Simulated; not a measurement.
`FC(F)C1CO1` + `OC(F)(F)F` → `FC(F)OC(F)(F)F` + `C1CO1`  (substitution at a C–C bond)

Computed with an electronic-structure code on PBE0-D4/def2-TZVP structures; ΔE is electronic, products minus reactants. CBS: MP2 limit from def2 TZ/QZ plus the TZ coupled-cluster correction, frozen cores. Functionals use def2-TZVPP. HSE06 is defined as in plane-wave codes. One conformer a species, not always the lowest.

```
          level  ΔE (kJ/mol)  difference from CCSD(T)/CBS
    LDA (SPW92)         30.3                         -5.2
      r2SCAN-D4         29.2                         -6.3
         B97M-V         28.8                         -6.7
   CAM-B3LYP-D4         30.9                         -4.6
        ωB97M-V         31.5                         -4.0
           BLYP         32.3                         -3.2
           PBE0         32.6                         -2.9
        r2SCANh         29.6                         -5.9
          HSE06         32.5                         -3.0
      CAM-B3LYP         31.0                         -4.5
    HF/def2-SVP         25.0                        -10.5
   MP2/def2-SVP         29.0                         -6.5
CCSD/def2-TZVPP         32.1                         -3.4
 MP2/def2-QZVPP         37.0                          1.5
  MP2/CBS(def2)         38.7                          3.2
 CCSD/CBS(def2)         35.6                          0.1
    CCSD(T)/CBS         35.5                            0
```

Largest T1 diagnostic among the species: 0.012.

Leaving LDA and LC-ωPBE aside and taking each functional with its dispersion term where it has one, the values, not all of them listed here, spread over 4.0 kJ/mol, from B97M-V to PBE-D4. In def2-TZVPP, CCSD(T) changes the Hartree–Fock value by +6.1 kJ/mol (the triples alone add −0.2 kJ/mol) and MP2 changes it by +9.3 kJ/mol. At CCSD(T), def2-SVP lies −9.4 kJ/mol from the extrapolated value and def2-TZVPP −3.5 kJ/mol.

CCSD(T)/CBS has its own doubt, a few kJ/mol and more with outer-core shells, so smaller differences from it don't rank the levels.

Wall times of runs on species here (6 to 10 atoms): PBE-D4/def2-TZVPP single point (4 runs), 1 to 6 s each; r2SCAN-D4/def2-TZVPP single point (4 runs), 1.4 to 8.1 s each; wB97M-V/def2-TZVPP single point (4 runs), 3.7 to 21 s each; PBE0-D4/def2-TZVP vibrational analysis (4 runs), 15 s to 5.8 min each. They ran on 2 to 4 threads of Arm Neoverse V2 (where recorded). Some hosts were shared, so the times are rough. The program was a development build.
